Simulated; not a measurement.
Input for the program: R-wB97M-V/def2-TZVPP on GaH5O (SMILES O.[GaH3]), atoms moved off the minimum.

Input:
```yaml
crystal:
  periodic: [false, false, false]
  atoms:
    - {symbol: Ga, position_ang: [-0.46981763, 0.22329520, -0.05918569]}
    - {symbol: H, position_ang: [-0.62233699, 0.70325966, 1.43065948]}
    - {symbol: H, position_ang: [0.14910384, 1.29301409, -1.12096567]}
    - {symbol: H, position_ang: [-1.21104545, -1.04626123, -0.60817752]}
    - {symbol: O, position_ang: [1.44055915, -0.83245717, 0.30821579]}
    - {symbol: H, position_ang: [2.10628908, -0.24803290, 0.66829078]}
    - {symbol: H, position_ang: [1.83142668, -1.23824511, -0.55494886]}
basis:
  gaussian:
    orbitals: def2-TZVPP
hamiltonian:
  xc: {name: wB97M-V}
scf: {lower_state_search: off}
output: {forces: true}
```

The head of its log:

```
WARN dft: RAYON_NUM_THREADS=1 ignored (pool sized by the plan → 1); use --threads N
Functional definition: wB97M-V
these checks for a lower state are left out or cut short: stability, starts, cluster_reference, orbital_swaps, neighbouring_geometries, increment
integrals: 0.08 GiB planned
849 factors; their error is unknown
integrals: 0.11 GiB planned
213 factors; integrals over basis functions are off by at most 6.6e-6 eV
mean field: 0.69 GiB planned
mean field evaluation 1: about -54500.2995 eV, gradient 4.3e1 eV
mean field evaluation 2: about -54500.0328 eV, gradient 4.7e1 eV
```

Problem. Predict the final total energy.

Solution. -2002.9543 hartree.
